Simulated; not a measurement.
Reaction (formal exchange of groups at the Si–C bond): `S=C[SiH2][SnH3]` + `O[SiH3]` → `O[SiH2][SiH2][SnH3]` + `C=S`

Gas-phase electronic energies from the program, PBE0-D4/def2-TZVP geometries. CCSD(T)/CBS adds triple-zeta CCSD(T) − MP2 to the extrapolated MP2 energy (def2 sets, frozen cores). This one scheme is used for every species. Functionals use def2-TZVPP. B3LYP here is the variant with VWN-RPA as its local correlation; programs differ in this. def2 core potentials past Kr. For Sn outer-core shells are correlated without core-valence functions, which leaves a few kJ/mol of doubt a bond. Each species was taken in one conformer, which may not be the lowest.

Is it downhill or uphill in electronic energy at CCSD(T)/CBS, and by how much? (An estimate is asked.)

Computed: Downhill: ΔE = -3.2 kJ/mol.

What do these levels give: PBE, PBE0, B3LYP, CCSD/def2-TZVPP, CCSD(T)/def2-TZVPP, MP2/CBS(def2)? (Estimate.)

Computed: PBE -10.5, PBE0 -9.9, B3LYP -0.2, CCSD/def2-TZVPP -2.7, CCSD(T)/def2-TZVPP -3.0, MP2/CBS(def2) 5.2 kJ/mol.

Largest T1 diagnostic among the species: 0.016.

Wall-clock times of runs on species here (4 to 12 atoms): PBE0-D4/def2-TZVPP single point (4 runs), 0.6 to 3.9 s each; CCSD(T)/def2-TZVPP single point (4 runs), 1.8 s to 3.5 min each. They ran on 2 to 4 threads of Arm Neoverse V1 or Intel Xeon 6975P-C (where recorded). Some hosts were shared with other jobs. The program was a development build.
